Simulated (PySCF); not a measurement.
**At⁺: excitation energy**

At⁺ [Xe] 4f14 5d10 6s2 6p4 (3P) → At⁺ [Xe] 4f14 5d10 6s2 6p3 6d1 (5D), as a difference of total energies. Calculation: PySCF 2.14, in x2c-TZVPPall with one added diffuse shell each of s, p, d, f type (12s8p7d4f, 99 functions); the spin-free X2C one-electron Hamiltonian (Gaussian nucleus). The calculations carry no spin-orbit coupling.

| method | excitation energy (eV) |
| --- | --- |
| UHF | 9.213 |
| TPSSh | 9.734 |
| wB97M-V | 9.882 |
| LC-wPBE | 9.953 |

Spin-orbit coupling is strong in these open shells (close to jj coupling). The scalar numbers leave it out and a first-order estimate fails, so it can dominate the gap to the real levels.

The promoted electron is Rydberg-like, and one or two diffuse shells describe it only roughly, which tends to raise the upper state.
